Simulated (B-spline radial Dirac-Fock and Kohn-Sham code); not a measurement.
**Scattering functions of At**

System: neutral astatine in the configuration 1s2 2s2 2p6 3s2 3p6 3d10 4s2 4p6 4d10 4f14 5s2 5p6 5d10 6s1 6p6 (not the ground configuration).

Input of the calculation (task.json; shells as n, l, electrons):

```json
{"items": [{
  "Z": 85,
  "q": 0,
  "cfg": [[1, 0, 2], [2, 0, 2], [2, 1, 6], [3, 0, 2], [3, 1, 6], [3, 2, 10], [4, 0, 2], [4, 1, 6], [4, 2, 10], [4, 3, 14], [5, 0, 2], [5, 1, 6], [5, 2, 10], [6, 0, 1], [6, 1, 6]],
  "A": 210,
  "rrms": 5.5391,
  "do": ["scatter"],
  "s": [0.0, 0.05, 0.1, 0.15, 0.2, 0.25, 0.3, 0.35, 0.4, 0.45, 0.5, 0.6, 0.7, 0.8, 0.9, 1.0, 1.1, 1.2, 1.4, 1.6, 1.8, 2.0, 2.5, 3.0, 3.5, 4.0, 5.0, 6.0],
  "pz": [0, 0.1, 0.2, 0.3, 0.4, 0.5, 0.6, 0.8, 1.0, 1.2, 1.4, 1.6, 1.8, 2.0, 2.5, 3.0, 4.0, 5.0, 7.0, 10.0, 15.0, 20.0, 30.0, 40.0, 60.0, 100.0],
  "hv_scatter": [1000, 2000, 5000, 10000, 17479.3, 20000, 50000, 100000]
}]}
```

Command: `python xray_run.py task.json out`

Calculated with a radial finite-basis atomic code, using relativistic Hartree-Fock (Dirac-Fock) wave functions, averaged over the configuration. f₀ is the Fourier transform of the spherical electron density, S the Waller-Hartree incoherent function, and s = sin θ/λ.

| s (Å⁻¹) | f₀ | S |
| --- | --- | --- |
| 0 | 85.000 | 0.000 |
| 0.05 | 83.606 | 1.730 |
| 0.1 | 80.093 | 5.133 |
| 0.15 | 75.739 | 8.315 |
| 0.2 | 71.420 | 11.241 |
| 0.25 | 67.421 | 14.021 |
| 0.3 | 63.731 | 16.541 |
| 0.35 | 60.282 | 18.806 |
| 0.4 | 57.030 | 20.923 |
| 0.45 | 53.969 | 22.980 |
| 0.5 | 51.105 | 25.003 |
| 0.6 | 45.991 | 28.905 |
| 0.7 | 41.656 | 32.507 |
| 0.8 | 37.961 | 35.735 |
| 0.9 | 34.742 | 38.567 |
| 1 | 31.873 | 41.039 |
| 1.1 | 29.277 | 43.229 |
| 1.2 | 26.922 | 45.217 |
| 1.4 | 22.912 | 48.803 |
| 1.6 | 19.825 | 52.036 |
| 1.8 | 17.558 | 54.991 |
| 2 | 15.918 | 57.696 |
| 2.5 | 13.226 | 63.311 |
| 3 | 11.090 | 67.338 |
| 3.5 | 9.119 | 70.227 |
| 4 | 7.499 | 72.425 |
| 5 | 5.544 | 75.636 |
| 6 | 4.635 | 77.864 |

f₀ starts at the number of electrons, 85, and has fallen to half at s ≈ 0.68 Å⁻¹. The sum of ⟨r²⟩ over the electrons is 79.28 bohr². It fixes the forward electron scattering factor, f_e(0) = (a₀/3)Σ⟨r²⟩ = 13.984 Å.
